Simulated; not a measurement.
Nonaflate (C4SO3F9⁻), relaxed as a singlet with RKS r2SCAN-D4/def2-SVP, starting from the GFN2-xTB geometry. Force threshold 0.03 eV/Å.

Start:

```xyz
17

O     2.077   -1.630   -0.284
S     1.774   -1.279    1.081
O     0.583   -1.868    1.639
O     2.898   -1.163    1.971
C     1.227    0.541    0.878
F     0.637    0.982    2.015
F     2.310    1.333    0.686
C     0.279    0.730   -0.297
F     0.928    0.570   -1.461
F    -0.212    2.016   -0.350
C    -0.953   -0.212   -0.284
F    -0.646   -1.445   -0.699
F    -1.507   -0.291    0.938
C    -2.074    0.313   -1.237
F    -2.972   -0.645   -1.476
F    -2.740    1.336   -0.702
F    -1.609    0.713   -2.418
```

| step | energy (eV) | largest force component (eV/Å) | SCF passes |
| --- | --- | --- | --- |
| 1 | -45530.3233 | 2.328 | 21 |
| 2 | -45530.5452 | 1.072 | 21 |
| 3 | -45530.5936 | 0.203 | 20 |
| 4 | -45530.5978 | 0.120 | 21 |
| 5 (rejected) | -45530.5961 | 0.233 | 20 |
| 6 | -45530.5999 | 0.038 | 21 |
| 7 | -45530.6008 | 0.014 | 20 |

Force components are those of the run's own axes.

End:

```xyz
17

O     2.286   -1.665   -0.230
S     1.875   -1.275    1.135
O     0.673   -1.955    1.666
O     2.968   -1.052    2.103
C     1.237    0.474    0.866
F     0.628    0.930    1.989
F     2.276    1.309    0.600
C     0.249    0.684   -0.301
F     0.882    0.534   -1.476
F    -0.189    1.983   -0.236
C    -1.024   -0.197   -0.327
F    -0.728   -1.420   -0.781
F    -1.579   -0.272    0.896
C    -2.128    0.366   -1.263
F    -3.056   -0.581   -1.457
F    -2.736    1.427   -0.730
F    -1.635    0.711   -2.456
```

By distances, no bond broke or formed. The bond that changes most is S2–O3, from 1.44 to 1.48 Å (atoms count from 1).

No frequencies were taken in this run, so the end may be a saddle point.

Run time 45 s (4 threads of Arm Neoverse V2 on a shared host).
